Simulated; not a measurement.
`FCOB[SiH3]` + `C/C=[CH]/[AlH2]` → `[AlH2]/[CH]=C/B[SiH3]` + `COCF`  (formal exchange of groups at a B–O bond)

Isolated molecules relaxed with PBE0-D4/def2-TZVP; ΔE leaves out vibrations. CCSD(T)/CBS adds triple-zeta CCSD(T) − MP2 to the extrapolated MP2 energy (def2 sets, frozen cores). Double bonds are as drawn, so ΔE can hold a change between cis and trans. One conformer a species, not always the lowest.

```json
{"species": "`FCOB[SiH3]`", "CCSD(T)/CBS(def2) energy (Eh)": "-530.50561"}
{"species": "`C/C=[CH]/[AlH2]`", "CCSD(T)/CBS(def2) energy (Eh)": "-360.34981"}
{"species": "`[AlH2]/[CH]=C/B[SiH3]`", "CCSD(T)/CBS(def2) energy (Eh)": "-636.73488"}
{"species": "`COCF`", "CCSD(T)/CBS(def2) energy (Eh)": "-254.05716"}
```

Task: Work out ΔE.

Result: ΔE = (-636.73488) + (-254.05716) − (-530.50561) − (-360.34981) = 0.06338 Eh = +166.4 kJ/mol.

Largest T1 diagnostic among the species: 0.014.

In def2-TZVPP, CCSD(T) changes the Hartree–Fock value by +4.9 kJ/mol (the triples alone add +0.0 kJ/mol) and MP2 changes it by +9.2 kJ/mol.

Wall times of runs on species here (9 to 13 atoms): PBE0-D4/def2-TZVPP single point (4 runs), 1.4 to 2.9 s each; PBE0-D4/def2-TZVP vibrational analysis (3 runs), 52 s to 2.7 min each. They ran on 2 to 4 threads of various AMD EPYC and Arm Neoverse processors. The hosts were shared, so the times are rough. The program was a development build.
